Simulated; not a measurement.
Gas-phase electronic energies from the program, PBE0-D4/def2-TZVP geometries. CCSD(T)/CBS is the MP2 limit (def2-TZVPP, def2-QZVPP) plus CCSD(T) − MP2 in def2-TZVPP, frozen cores. DFT in def2-TZVPP. For Ga outer-core shells are correlated without core-valence functions, which leaves a few kJ/mol of doubt a bond. Scalar relativity is left out up to krypton. One conformer a species, not always the lowest.

`[F][GaH][O][SiH3]` + `CCBO` → `CCBO[SiH3]` + `[OH][GaH][F]`  (ligand exchange at the Si–O bond)

`[F][GaH][O][SiH3]`:

Z-matrix (Å, degrees):
```
Si
O 1 1.639
H 1 1.485 2 108.0
H 1 1.487 2 111.0 3 -119.5
H 1 1.487 2 111.0 3 119.5
Ga 2 1.763 1 138.2 3 179.9
F 6 1.751 2 113.0 1 0.1
H 6 1.537 2 125.1 1 -179.9
```

`CCBO`:

```xyz
11

C    -0.091    1.403   -0.341
C     0.157   -0.096   -0.502
B    -0.384   -0.969    0.685
O     0.273   -2.044    1.183
H     0.453    1.807    0.516
H     0.224    1.965   -1.224
H    -1.152    1.609   -0.176
H     1.219   -0.290   -0.698
H    -0.374   -0.448   -1.399
H    -1.443   -0.735    1.203
H     1.119   -2.201    0.753
```

`CCBO[SiH3]`:

```xyz
14

C     1.426   -1.068   -1.715
C     0.613   -1.152   -0.428
B     0.099    0.214    0.132
O    -1.005    0.255    0.919
Si   -1.765    1.497    1.700
H     1.831   -2.040   -2.007
H     2.266   -0.377   -1.607
H     0.817   -0.705   -2.547
H     1.243   -1.570    0.374
H    -0.220   -1.858   -0.525
H     0.683    1.250   -0.092
H    -1.070    2.782    1.429
H    -1.754    1.209    3.154
H    -3.164    1.562    1.214
```

`[OH][GaH][F]`:

```xyz
5

O     1.022   -0.536   -0.611
Ga   -0.427    0.090    0.191
F    -1.743   -1.054    0.098
H     1.776    0.057   -0.588
H    -0.628    1.443    0.910
```

(1) Is it downhill or uphill in electronic energy at CCSD(T)/CBS, and by how much? (Estimate.)

(2) What do these levels give: LDA (SPW92), r2SCAN0-D4, CAM-B3LYP, RPA@PBE/def2-TZVPP, MP2/def2-TZVPP, CCSD(T)/def2-TZVPP? (An estimate is asked.)

Largest T1 diagnostic among the species: 0.015.

## Answers

(1) Computed: Uphill: ΔE = +0.20 eV.

(2) The calculation gave: LDA (SPW92) 0.19, r2SCAN0-D4 0.21, CAM-B3LYP 0.20, RPA@PBE/def2-TZVPP 0.21, MP2/def2-TZVPP 0.21, CCSD(T)/def2-TZVPP 0.22 eV.

Leaving LDA and LC-ωPBE aside and taking each functional with its dispersion term where it has one, the values, not all of them listed here, spread over 0.05 eV, from revPBE-D4 to BHLYP-D4. At CCSD(T), def2-SVP lies +0.10 eV from the extrapolated value and def2-TZVPP +0.02 eV.

Wall times of runs on species here (5 to 14 atoms): revPBE-D4/def2-TZVPP single point (4 runs), 1.5 to 4.5 s each on 2 to 4 threads; LC-wPBE/def2-TZVPP single point, 3.1 s on 2 threads; BHLYP-D4/def2-TZVPP single point (4 runs), 2.3 to 5.5 s each on 2 to 4 threads; CCSD(T)/def2-SVP single point (4 runs), 2.8 to 9 s each on 2 to 4 threads; PBE0-D4/def2-TZVP relaxation (4 runs), 19 to 74 s each on 2 to 4 threads, plus one NVIDIA H100 GPU for one of the runs; PBE0-D4/def2-TZVP vibrational analysis (4 runs), 32 s to 4 min each on 2 to 4 threads, plus one NVIDIA H100 GPU for one of the runs. The processor was AMD EPYC 7R13 (where recorded). Some hosts and some GPUs were shared, and the program was a development build.
